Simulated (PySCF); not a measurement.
## Telling isomers of C5H5NO apart by NMR

Single conformer, gas phase, one averaged value for each set of equivalent atoms, relativity neglected. J: B3LYP/pcJ-1 (spin–dipole term left out of most H,H and C,H couplings); PBE0/pcSseg-1 with gauge-including orbitals; coordinates at the GFN2-xTB level; PySCF 2.14.

Chemical shifts δ = σref − σ; TMS for 1H (σref 31.72), 13C (σref 186.93), all at this level. Multiplet labels drop J under 1 Hz and among equivalent protons, and merge close values. Unscaled 3J(H,H) run several per cent high. Where no couplings were computed, multiplicities follow the n + 1 count of equivalent neighbours, and m marks all less simple cases (inequivalent or close neighbours, rings, F or P nearby). Shifts are as computed. Against solution values, carbons near 30 ppm lie about +3 ppm off and those near 130 ppm about +5 ppm. Of 1211 compounds with measured shifts, 218 miss one by over three times the rms of a fit or turn the order of signals round; such compounds aren't used in these exercises. OH and NH positions are gas-phase values without hydrogen bonding to other molecules.

(1) Tabulate the signals of `Oc1cccnc1`, `C=Nc1ccoc1`, `C=CO/C=C/C#N`, `N#CC/C=C/C=O`, `CO[C@H]1C=C1C#N`, `N#C[C@@H]1C=COC1` and their relative energies.

(2) What is the quickest way to tell C=Nc1ccoc1 from N#C[C@@H]1C=COC1?

(3) What is the quickest way to tell Oc1cccnc1 from N#CC/C=C/C=O?

(4) What is the quickest way to tell Oc1cccnc1 from C=Nc1ccoc1?

## Answers

(1) 
| SMILES | carbon types | δC | δH | E rel. (kcal/mol) |
| --- | --- | --- | --- | --- |
| Oc1cccnc1 | 1×C 4×CH | 159.3, 147.5, 140.5, 129.1, 126.7 | 8.51 (m, 1H), 8.36 (m, 1H), 7.45 (m, 1H), 7.39 (m, 1H), 4.29 (br s, 1H) | 0.0 |
| C=Nc1ccoc1 | 1×C 3×CH 1×CH2 | 153.1, 148.3, 148.2, 130.3, 118.8 | 7.85 (d, 1H), 7.48 (dd, 1H), 7.38 (d, 1H), 7.32 (d, 1H), 6.87 (d, 1H) | 33.1 |
| C=CO/C=C/C#N | 1×C 3×CH 1×CH2 | 169.8, 156.7, 120.7, 102.2, 84.8 | 7.18 (d, 1H), 6.62 (m, 1H), 5.14 (m, 1H), 5.03 (d, 1H), 4.77 (m, 1H) | 44.1 |
| N#CC/C=C/C=O | 1×C 3×CH 1×CH2 | 195.9, 153.2, 144.2, 119.3, 23.6 | 9.83 (d, 1H), 6.59 (dt, 1H), 6.30 (ddt, 1H), 3.27 (dd, 2H) | 28.7 |
| CO[C@H]1C=C1C#N | 2×C 2×CH 1×CH3 | 140.1, 122.1, 115.5, 60.2, 58.6 | 8.01 (d, 1H), 4.02 (m, 1H), 3.62 (s, 3H) | 76.7 |
| N#C[C@@H]1C=COC1 | 1×C 3×CH 1×CH2 | 158.5, 125.1, 101.5, 76.5, 33.7 | 6.48 (t, 1H), 5.00 (t, 1H), 4.76 (m, 1H), 4.76 (m, 1H), 3.83 (m, 1H) | 30.2 |

Energies are electronic energies at PBE0/pcSseg-1 on these geometries, without zero-point or thermal terms, each for the one conformer computed, which needn't be the lowest.

(2) Both give the same number of carbon signals, with the same numbers of each carbon type, so the positions decide. The first has a C=N carbon (CH2) at 153.1 ppm, the second an sp3 CH2 bonded to O at 76.5 ppm. Their most deshielded carbons lie at 153.1 and 158.5 ppm. In the proton spectra the most deshielded non-exchanging signals are 7.85 (d, J = 17.8 Hz, 1H) and 6.48 (t, J = 3.1 Hz, 1H).

(3) Both give the same number of carbon signals, but DEPT or the intensities differ. The first has an aromatic carbon bearing oxygen (C) at 159.3 ppm, the second an allylic sp3 CH2 at 23.6 ppm. Their most deshielded carbons lie at 159.3 and 195.9 ppm. In the proton spectra the most deshielded non-exchanging signals are 8.51 (m, 1H) and 9.83 (d, J = 7.8 Hz, 1H).

(4) Both give the same number of carbon signals, but DEPT or the intensities differ. The first has an aromatic carbon bearing oxygen (C) at 159.3 ppm, the second a C=N carbon (CH2) at 153.1 ppm. In the proton spectra the most deshielded non-exchanging signals are 8.51 (m, 1H) and 7.85 (d, J = 17.8 Hz, 1H).

Wall times with 12 atoms in the input: PBE0/pcSseg-1 NMR shielding (6 runs), 10 to 23 s each; B3LYP/pcJ-1 indirect spin-spin coupling (4 runs), 24 to 58 s each. They ran on one thread of Arm Neoverse V2 or Intel Xeon Platinum 8581C (where recorded). Each time covers all that its run computed. Some hosts were shared with other jobs, which can slow a run.
